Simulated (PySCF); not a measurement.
Species: Sn(vinyl)3(OMe), C₇H₁₂OSn.
Geometry (PBE0-D3(BJ)/def2-SVP, Å), atoms numbered from 1 in this order:
```
atom  x, y, z in Å
Sn1    0.0145   -0.0080    0.0467
C2    -0.1133   -0.1137    2.1789
C3     0.5483   -1.0302    2.8914
H4    -0.7501    0.6074    2.7064
H5     1.2006   -1.7766    2.4239
H6     0.4713   -1.0829    3.9846
C7     1.9736   -0.1672   -0.7635
C8     2.7696    0.8855   -0.9698
H9     2.3206   -1.1698   -1.0408
H10    2.4689    1.9102   -0.7218
H11    3.7720    0.7762   -1.4015
C12   -0.9989    1.7105   -0.7195
C13   -0.6038    2.3070   -1.8484
H14   -1.8626    2.1154   -0.1774
H15    0.2518    1.9438   -2.4297
H16   -1.1185    3.1880   -2.2515
O17   -0.8225   -1.6778   -0.6692
C18   -2.1360   -2.0135   -0.3544
H19   -2.3147   -2.1103    0.7370
H20   -2.3784   -2.9916   -0.8071
H21   -2.8791   -1.2865   -0.7438
```

Computed with PySCF 2.14.0, PBE0-D3(BJ)/def2-SVP geometry optimisation, gas phase, def2 core potentials past Kr.

Take the most abundant isotopes and a rigid rotor. The values belong to one conformer.

Question: What are A, B and C (MHz)?

Answer: Ia = 421.84, Ib = 533.18, Ic = 671.77 u·Å²; 505379 MHz·u·Å²/I gives A = 1198, B = 947.9, C = 752.3 MHz.

Question: Classify the top.

Answer: An asymmetric top; Ray's κ = -0.123.

Question: What does the inertial defect say?

Answer: Not planar: Δ = Ic − Ia − Ib = -283.25 u·Å². For a rigid frame Δ = −2 Σ m c², so Σ m c² = 141.63 u·Å² lies off the ab plane: 25.26 from hydrogen and 116.37 from heavier atoms. The atom farthest from that plane is 2.32 Å away.

Question: Give the other two planar moments, Paa and Pbb, and the rms extents of the mass along the axes.

Answer: Paa = Σ m a² = (Ib + Ic − Ia)/2 = 391.56 and Pbb = Σ m b² = (Ia + Ic − Ib)/2 = 280.21 u·Å². With the mass M = 231.99 u, the rms extents √(P/M) along a, b and c are 1.30, 1.10, 0.78 Å.

Question: Which lines would a microwave search look for?

Answer: The dipole components are |μa| = 0.65 D, |μb| = 0.81 D, |μc| = 1.75 D. The squared components, which scale the intensities, stand as 0.14 : 0.21 : 1.00 (a : b : c). Some lines, for components of 0.1 D or more:

```csv
type,branch,"J(Ka,Kc)",MHz,lower level (cm⁻¹)
a,Q,"2(1,1) ← 2(1,2)",587,0.172
b,Q,"2(1,1) ← 2(0,2)",719,0.168
c,Q,"2(2,1) ← 2(1,1)",751,0.192
b,Q,"3(2,1) ← 3(1,2)",853,0.369
a,Q,"3(1,2) ← 3(1,3)",1152,0.331
c,Q,"3(3,1) ← 3(2,1)",1449,0.398
c,R,"2(1,1) ← 1(0,1)",4042,0.057
a,R,"3(2,2) ← 2(2,1)",5100,0.217
a,R,"3(1,2) ← 2(1,1)",5330,0.192
a,R,"3(2,1) ← 2(2,0)",5355,0.219
c,R,"3(1,2) ← 2(0,2)",6050,0.168
c,R,"3(2,1) ← 2(1,1)",6184,0.192
b,R,"3(2,1) ← 2(1,2)",6770,0.172
c,R,"3(3,0) ← 2(2,0)",6826,0.219
```

Atoms past krypton carry def2 core potentials. Whether it is a minimum is left open (no frequencies). No vibrational averaging or centrifugal distortion is included, and the geometry carries the error of its method. A rigid rotor knows nothing of internal rotation, which can split or shift real lines.

Hardware: Intel Xeon at 2.50 GHz, one thread, shared host with 64 logical CPUs at a one-minute load of 63. Cost: 18 min wall, 16 min CPU, 1.1 GiB resident at most. These figures are those of the optimisation.
